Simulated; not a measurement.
Two structures of C$_{2}$H$_{8}$GaN, singlet, reached by relaxing down either side of one saddle point (PBE0-D4/def2-TZVP). Energies are electronic, without zero-point energy. Computed with an electronic-structure code (basis: def2-TZVPP and def2-QZVPP); correlated methods freeze the cores. Filled d shells of the heavier atoms are correlated. The def2 sets are not built for correlating such inner shells, so the correlated values are less sure here. Extrapolation: Hartree–Fock as exp(−7.88 √X), correlation as X^−2.97. First:

```
12
angstrom
Ga 0.0715 0.0892 0.0776
N 1.0182 1.2697 1.0959
C 0.9743 -1.5865 -0.4170
H 1.9780 -1.6458 0.0070
C -1.7573 0.6103 -0.4246
H 1.9597 1.1142 1.4139
H 0.6647 2.1579 1.4086
H 0.4022 -2.4501 -0.0686
H 1.0556 -1.6721 -1.5037
H -1.8655 0.6352 -1.5120
H -2.0204 1.5936 -0.0311
H -2.4813 -0.1158 -0.0461
```

Second:

Ga1  (-0.182, -0.393, -0.380)
N2  (1.063, 0.669, 1.038)
C3  (0.894, -1.761, -0.838)
H4  (1.910, 0.112, 1.060)
C5  (-1.801, 0.703, -0.406)
H6  (0.685, 0.711, 1.978)
H7  (1.308, 1.611, 0.756)
H8  (1.887, -1.876, -0.412)
H9  (0.613, -2.530, -1.548)
H10  (-2.534, 0.277, -1.093)
H11  (-1.585, 1.721, -0.737)
H12  (-2.260, 0.755, 0.583)
(Å)

Which bonds change from the first to the second?

C₂H₈GaN ([CH3][Ga]([CH3])[NH2]) → C₂H₅Ga ([CH2][Ga][CH3]) + NH₃ (still joined by a long Ga–N bond); bonds formed: N2–H4; bonds broken: C3–H4; bonds weakened to dative contacts: Ga1–N2.

Give the saddle point's structure and its height above each. (To be estimated.)

The calculation gives: 283.5 kJ/mol above the first and 91.1 kJ/mol above the second (CCSD(T) at an estimated basis limit (MP2 extrapolated from triple and quadruple zeta, plus CCSD(T) − MP2 in triple zeta)).
```xyz
12
angstrom
Ga -0.3149 -0.3161 -0.1929
N 1.1133 0.5764 0.9978
C 1.1416 -1.4397 -0.6060
H 1.6549 -0.2735 0.2251
C -1.9489 0.7273 -0.4339
H 1.1624 0.4856 2.0063
H 1.4091 1.5136 0.7515
H 1.3536 -2.1327 0.2180
H 1.2261 -1.9572 -1.5604
H -2.6357 0.2492 -1.1327
H -1.7094 1.7275 -0.8023
H -2.4521 0.8396 0.5295
```

No T1 diagnostic of these runs exceeds 0.015. The restricted Hartree–Fock reference is unstable towards an unrestricted one at one or more of these structures.

Labels in which every atom is bracketed show which atoms are joined, not bond orders.

For scale, one of the runs: CCSD(T)/def2-TZVPP, 253 basis functions, launched by `dft run in.yaml --threads 8 --pin off --events-out ev --progress --plain --max-ram 19148MiB`. Hardware: 8 CPU threads of an Arm Neoverse V1, shared host. Wall time 120 s; peak host memory 5.7 GiB.
